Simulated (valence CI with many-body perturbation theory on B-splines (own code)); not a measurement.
## Level structure of Md LI

Level of theory: valence CI with perturbative core correlation (CI+MBPT): five valence electrons over a frozen Dirac-Fock core [Kr] 4d10, radial functions for each j: 7 s, 7 p, 7 d, 7 f, 4 g, 2 h, with the one-electron correlation potential Σ1, the two-electron term Σ2, the three-electron term Σ3, Breit, model QED; selected CI, second order for the rest, scaled by the run's own slope (own B-spline code, finite nucleus).

The last digits are not significant, and no measured levels were compared; by estimate large intervals hold to a few tenths of a per cent, small ones and those within an open d or f shell to about a per cent. Among the levels kept, up to 930 cm⁻¹ of a level comes from second order outside the variational space, and about a tenth of that is noise between levels of different J, which matters for small intervals. Only levels of the ground parity were solved; by the run's estimate the other parity begins above the list, which can be wrong where configurations are misplaced.

Levels 136 to 180 of 194, with energies above the lowest level, (4f5/2^5) J=5/2. "Leading %" is the weight of the configuration and term that name the level; weights of strongly mixed levels are sums over their largest components and can fall short. In the jj column 3d3/2^4 stands for four electrons in 3d with j = 3/2. Lifetimes count E1, E2, E3, M1 and M2 decay at the calculated energies, and are blank where another channel may lead or the interval is too uncertain; long ones can be off by a factor of two.

| No. | Configuration | Term | J | E (cm⁻¹) | Leading % | Lifetime | Leading jj | Second component |
| --- | --- | --- | --- | --- | --- | --- | --- | --- |
| 136 | 4f5 | 2L° | 15/2 | 774380 | 42 | 3.65 μs | 4f5/2^2 4f7/2^3 (68 %) | 37 % 4f5 4I° |
| 137 | 4f5 | 4F° | 3/2 | 775060 | 44 |  | 4f5/2^2 4f7/2^3 (92 %) | 19 % 4f5 4D° |
| 138 | 4f5 | 2H° | 9/2 | 777110 | 45 |  | 4f5/2^2 4f7/2^3 (89 %) | 23 % 4f5 4F° |
| 139 | 4f5 | 4K° | 17/2 | 781410 | 46 | 3.60 μs | 4f5/2 4f7/2^4 (98 %) | 23 % 4f5 2L° |
| 140 | 4f5 | 4D° | 1/2 | 782830 | 41 | 3.02 μs | 4f5/2 4f7/2^4 (57 %) | 41 % 4f5 2P° |
| 141 | 4f5 | 2I° | 11/2 | 785390 | 49 |  | 4f5/2^2 4f7/2^3 (93 %) | 40 % 4f5 4G° |
| 142 | 4f5 | 4G° | 7/2 | 787300 | 27 | 2.04 μs | 4f5/2 4f7/2^4 (86 %) | 26 % 4f5 2G° |
| 143 | 4f5 | 4G° | 5/2 | 790960 | 28 |  | 4f5/2^2 4f7/2^3 (85 %) | 21 % 4f5 4D° |
| 144 | 4f5 | 2M° | 19/2 | 792010 | 45 | 4.23 μs | 4f5/2 4f7/2^4 (99 %) | 35 % 4f5 4L° |
| 145 | 4f5 | 2I° | 13/2 | 792480 | 43 |  | 4f5/2^2 4f7/2^3 (76 %) | 38 % 4f5 2K° |
| 146 | 4f5 | 2N° | 21/2 | 793690 | 52 | 4.05 μs | 4f5/2 4f7/2^4 (98 %) | 28 % 4f5 4M° |
| 147 | 4f5 | 2H° | 9/2 | 796080 | 24 | 2.22 μs | 4f5/2 4f7/2^4 (84 %) | 23 % 4f5 4F° |
| 148 | 4f5 | 4G° | 11/2 | 797050 | 33 | 3.11 μs | 4f5/2 4f7/2^4 (84 %) | 23 % 4f5 2H° |
| 149 | 4f5 | 2G° | 7/2 | 797150 | 38 |  | 4f5/2^2 4f7/2^3 (58 %) | 29 % 4f5 2F° |
| 150 | 4f5 | 2K° | 15/2 | 812640 | 61 |  | 4f5/2^2 4f7/2^3 (54 %) | 19 % 4f5 4I° |
| 151 | 4f5 | 2H° | 9/2 | 816590 | 42 |  | 4f5/2^2 4f7/2^3 (59 %) | 29 % 4f5 2G° |
| 152 | 4f5 | 4F° | 5/2 | 824490 | 33 | 2.49 μs | 4f5/2 4f7/2^4 (77 %) | 28 % 4f5 4D° |
| 153 | 4f5 | 2I° | 13/2 | 826450 | 45 | 3.70 μs | 4f5/2 4f7/2^4 (88 %) | 25 % 4f5 4H° |
| 154 | 4f5 | 2D° | 3/2 | 828370 | 34 | 3.90 μs | 4f5/2 4f7/2^4 (74 %) | 22 % 4f5 2P° |
| 155 | 4f5 | 4G° | 7/2 | 830700 | 38 | 3.80 μs | 4f5/2^2 4f7/2^3 (87 %) | 25 % 4f5 2G° |
| 156 | 4f5 | 4G° | 11/2 | 830780 | 35 | 2.48 μs | 4f5/2 4f7/2^4 (81 %) | 22 % 4f5 2I° |
| 157 | 4f5 | 2F° | 5/2 | 837980 | 66 |  | 4f5/2^2 4f7/2^3 (51 %) | 20 % 4f5 2D° |
| 158 | 4f5 | 2H° | 9/2 | 838670 | 35 | 2.76 μs | 4f5/2 4f7/2^4 (87 %) | 26 % 4f5 2G° |
| 159 | 4f5 | 2P° | 1/2 | 846190 | 49 | 3.05 μs | 4f5/2^2 4f7/2^3 (52 %) | 43 % 4f5 4D° |
| 160 | 4f5 | 2F° | 7/2 | 849960 | 46 | 4.09 μs | 4f5/2 4f7/2^4 (76 %) | 22 % 4f5 2G° |
| 161 | 4f5 | 2F° | 5/2 | 852010 | 52 | 4.16 μs | 4f5/2 4f7/2^4 (87 %) | 30 % 4f5 2D° |
| 162 | 4f5 | 2D° | 3/2 | 854340 | 23 | 2.70 μs | 4f5/2 4f7/2^4 (79 %) | 21 % 4f5 4S° |
| 163 | 4f5 | 2K° | 15/2 | 857370 | 62 |  | 4f5/2 4f7/2^4 (55 %) | 27 % 4f5 2L° |
| 164 | 4f5 | 2P° | 3/2 | 861510 | 38 |  | 4f5/2 4f7/2^4 (48 %) | 34 % 4f5 2D° |
| 165 | 4f5 | 2G° | 9/2 | 871170 | 34 | 3.56 μs | 4f5/2 4f7/2^4 (58 %) | 33 % 4f5 2H° |
| 166 | 4f5 | 2F° | 5/2 | 873400 | 26 | 1.89 μs | 4f5/2 4f7/2^4 (83 %) | 24 % 4f5 4G° |
| 167 | 4f5 | 2H° | 11/2 | 876050 | 50 | 3.81 μs | 4f5/2 4f7/2^4 (87 %) | 23 % 4f5 2I° |
| 168 | 4f5 | 2G° | 9/2 | 884050 | 47 |  | 4f5/2^2 4f7/2^3 (81 %) | 31 % 4f5 2H° |
| 169 | 4f5 | 4I° | 13/2 | 885510 | 30 | 3.56 μs | 4f5/2 4f7/2^4 (89 %) | 25 % 4f5 2I° |
| 170 | 4f5 | 2H° | 11/2 | 887350 | 58 |  | 4f5/2^2 4f7/2^3 (65 %) | 18 % 4f5 2I° |
| 171 | 4f5 | 2G° | 7/2 | 896260 | 24 | 2.19 μs | 4f5/2 4f7/2^4 (86 %) | 22 % 4f5 4D° |
| 172 | 4f5 | 2P° | 3/2 | 913910 | 56 |  | 4f5/2^2 4f7/2^3 (80 %) | 38 % 4f5 2D° |
| 173 | 4f5 | 2H° | 11/2 | 919540 | 55 | 3.29 μs | 4f5/2 4f7/2^4 (79 %) | 25 % 4f5 2I° |
| 174 | 4f5 | 4D° | 7/2 | 922470 | 27 | 2.50 μs | 4f5/2 4f7/2^4 (82 %) | 20 % 4f5 2G° |
| 175 | 4f5 | 2L° | 17/2 | 925480 | 58 | 3.10 μs | 4f5/2 4f7/2^4 (95 %) | 24 % 4f5 2M° |
| 176 | 4f5 | 2I° | 13/2 | 933030 | 51 | 3.19 μs | 4f5/2 4f7/2^4 (95 %) | 27 % 4f5 2K° |
| 177 | 4f5 | 2G° | 9/2 | 936480 | 27 | 2.95 μs | 4f5/2 4f7/2^4 (92 %) | 27 % 4f5 4G° |
| 178 | 4f5 | 2K° | 15/2 | 941340 | 55 | 3.21 μs | 4f5/2 4f7/2^4 (83 %) | 21 % 4f5 2L° |
| 179 | 4f5 | 2F° | 5/2 | 951620 | 49 | 4.11 μs | 4f5/2 4f7/2^4 (52 %) | 36 % 4f5 2D° |
| 180 | 4f5 | 4F° | 3/2 | 956130 | 28 | 2.71 μs | 4f5/2 4f7/2^4 (91 %) | 25 % 4f5 2D° |

Where two levels of one J and parity lie close, their mixing, g and order are uncertain.

Time and hardware: the calculation behind this took 4.9 min (wall time) on one thread of Intel Xeon at 2.3 GHz. The host was shared, so the time is rough.
